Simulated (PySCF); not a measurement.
Isomers of C7H15OP, mass 146.086 u with the commonest isotopes. Method: PBE0/pcSseg-1 in PySCF (dipole) on a GFN2-xTB geometry, gas phase. One conformer each, none proved a minimum here; rigid rotors.

Question: Order these by rotational constant B, largest first.
A. `[CH3:1][CH2:2][P@H:3](=[O:4])[CH:5]1[CH2:6][CH2:7][CH2:8][CH2:9]1` with C1–C2–P3–O4 -60°, C2–P3–C5–C6 -81°, P3–C5–C6–C7 -92°, C5–C6–C7–C8 0°, C6–C7–C8–C9 -26°, C7–C8–C9–C5 41°
B. `[CH3:1][CH2:2][P:3](=[O:4])([CH2:5][CH3:6])[CH:7]1[CH2:8][CH2:9]1` with C1–C2–P3–O4 -178°, C2–P3–C5–C6 -68°, C2–P3–C7–C8 85°
C. `C[C@@H]1C[P@]1(=O)C(C)(C)C`
D. `[CH3:1][CH2:2][CH2:3][P@@:4]1(=[O:5])[CH2:6][C@@H:7]1[CH2:8][CH3:9]` with C1–C2–C3–P4 -54°, C2–C3–P4–O5 96°, C6–C7–C8–C9 -168°
E. `[CH3:1][CH2:2][C:3]([CH3:4])([CH3:5])[P:6]1(=[O:7])[CH2:8][CH2:9]1` with C1–C2–C3–C4 171°, C2–C3–P6–O7 48°
F. `[CH3:1]/[CH:2]=[CH:3]\[P@:4]([CH3:5])(=[O:6])[CH2:7][CH2:8][CH3:9]` with C2–C3–P4–C5 166°, C3–P4–C7–C8 180°, P4–C7–C8–C9 -176°
G. `[CH3:1][C:2](=[O:3])[CH2:4][P:5]([CH3:6])[CH:7]([CH3:8])[CH3:9]` with C1–C2–C4–P5 70°, C2–C4–P5–C6 66°, C4–P5–C7–C8 -168°
H. `[CH3:1][CH:2]([CH3:3])[C@@H:4]1[CH2:5][CH2:6][P@@H:7](=[O:8])[CH2:9]1` with C1–C2–C4–C5 178°, C2–C4–C5–C6 -175°, C4–C5–C6–P7 39°, C5–C6–P7–O8 -138°, C6–P7–C9–C4 -14°

Answer: E (1199 MHz), C (1172 MHz), B (1104 MHz), D (1049 MHz), A (883.1 MHz), F (860.6 MHz), H (799.1 MHz), G (760.9 MHz).

Question: Order these by rotational constant C, smallest first.
A. `[CH3:1][CH:2]([CH3:3])[C@@H:4]1[CH2:5][CH2:6][P@@H:7](=[O:8])[CH2:9]1` with C1–C2–C4–C5 178°, C2–C4–C5–C6 -175°, C4–C5–C6–P7 39°, C5–C6–P7–O8 -138°, C6–P7–C9–C4 -14°
B. `[CH3:1][CH2:2][C:3]([CH3:4])([CH3:5])[P:6]1(=[O:7])[CH2:8][CH2:9]1` with C1–C2–C3–C4 171°, C2–C3–P6–O7 48°
C. `[CH3:1][CH2:2][P@H:3](=[O:4])[CH:5]1[CH2:6][CH2:7][CH2:8][CH2:9]1` with C1–C2–P3–O4 -60°, C2–P3–C5–C6 -81°, P3–C5–C6–C7 -92°, C5–C6–C7–C8 0°, C6–C7–C8–C9 -26°, C7–C8–C9–C5 41°
D. `[CH3:1][CH2:2][P:3](=[O:4])([CH2:5][CH3:6])[CH:7]1[CH2:8][CH2:9]1` with C1–C2–P3–O4 -178°, C2–P3–C5–C6 -68°, C2–P3–C7–C8 85°
E. `[CH3:1]/[CH:2]=[CH:3]\[P@:4]([CH3:5])(=[O:6])[CH2:7][CH2:8][CH3:9]` with C2–C3–P4–C5 166°, C3–P4–C7–C8 180°, P4–C7–C8–C9 -176°
F. `[CH3:1][CH2:2][CH2:3][P@@:4]1(=[O:5])[CH2:6][C@@H:7]1[CH2:8][CH3:9]` with C1–C2–C3–P4 -54°, C2–C3–P4–O5 96°, C6–C7–C8–C9 -168°
G. `[CH3:1][CH2:2][CH2:3][P@:4]([CH3:5])(=[O:6])[CH:7]1[CH2:8][CH2:9]1` with C1–C2–C3–P4 67°, C2–C3–P4–C5 60°, C3–P4–C7–C8 157°
H. `C[C@@H]1C[P@]1(=O)C(C)(C)C`

Answer: A (673.2 MHz), E (721.4 MHz), C (772.7 MHz), G (818.5 MHz), F (861.0 MHz), D (882.2 MHz), H (965.0 MHz), B (1114 MHz).

Question: Order these by radius of gyration √(Σ m r²/M), smallest first.
A. `[CH3:1]/[CH:2]=[CH:3]\[P@:4]([CH3:5])(=[O:6])[CH2:7][CH2:8][CH3:9]` with C2–C3–P4–C5 166°, C3–P4–C7–C8 180°, P4–C7–C8–C9 -176°
B. `[CH3:1][C:2](=[O:3])[CH2:4][P:5]([CH3:6])[CH:7]([CH3:8])[CH3:9]` with C1–C2–C4–P5 70°, C2–C4–P5–C6 66°, C4–P5–C7–C8 -168°
C. `[CH3:1][CH2:2][CH2:3][P@:4]([CH3:5])(=[O:6])[CH:7]1[CH2:8][CH2:9]1` with C1–C2–C3–P4 67°, C2–C3–P4–C5 60°, C3–P4–C7–C8 157°
D. `[CH3:1][CH2:2][C:3]([CH3:4])([CH3:5])[P:6]1(=[O:7])[CH2:8][CH2:9]1` with C1–C2–C3–C4 171°, C2–C3–P6–O7 48°
E. `C(C)(C)([P@]1(C[C@H]1C)=O)C`
F. `[CH3:1][CH2:2][CH2:3][P@@:4]1(=[O:5])[CH2:6][C@@H:7]1[CH2:8][CH3:9]` with C1–C2–C3–P4 -54°, C2–C3–P4–O5 96°, C6–C7–C8–C9 -168°
G. `[CH3:1][CH2:2][P:3](=[O:4])([CH2:5][CH3:6])[CH:7]1[CH2:8][CH2:9]1` with C1–C2–P3–O4 -178°, C2–P3–C5–C6 -68°, C2–P3–C7–C8 85°

Answer: D (1.994 Å), E (2.051 Å), G (2.122 Å), F (2.161 Å), C (2.194 Å), A (2.311 Å), B (2.346 Å).

```tsv
SMILES	point group	Ia (u·Å²)	Ib (u·Å²)	Ic (u·Å²)	κ	μa (D)	μb (D)	μc (D)
C/C=C\[P@](C)(=O)CCC	C1	272.26	587.23	700.54	-0.75	0.22	0.34	3.52
CCC[P@@]1(=O)C[C@@H]1CC	C1	296.14	481.59	586.96	-0.55	0.67	0.77	3.74
CCC[P@](C)(=O)C1CC1	C1	207.02	582.07	617.43	-0.94	0.27	0.77	3.63
C[C@@H]1C[P@]1(=O)C(C)(C)C	C1	273.91	431.20	523.69	-0.53	0.15	3.93	1.00
CCP(=O)(CC)C1CC1	C1	285.00	457.85	572.89	-0.50	0.58	2.22	3.08
CCC(C)(C)P1(=O)CC1	C1	286.40	421.57	453.67	-0.74	1.34	2.43	2.78
CC(C)[C@@H]1CC[P@@H](=O)C1	C1	181.65	632.41	750.66	-0.88	3.45	1.84	2.10
CC(=O)CP(C)C(C)C	C1	201.73	664.23	742.29	-0.91	2.26	1.28	0.49
CC[P@H](=O)C1CCCC1	C1	188.91	572.25	654.03	-0.88	1.05	3.65	0.48
```

Cost: 9 timed runs behind this (PBE0/pcSseg-1 NMR shielding; inputs of 24 atoms) took 44 s to 2.9 min of wall time each (median 72 s), on one thread of Arm Neoverse V2 or Intel Xeon Platinum 8488C (where recorded). Some hosts were shared with other jobs.
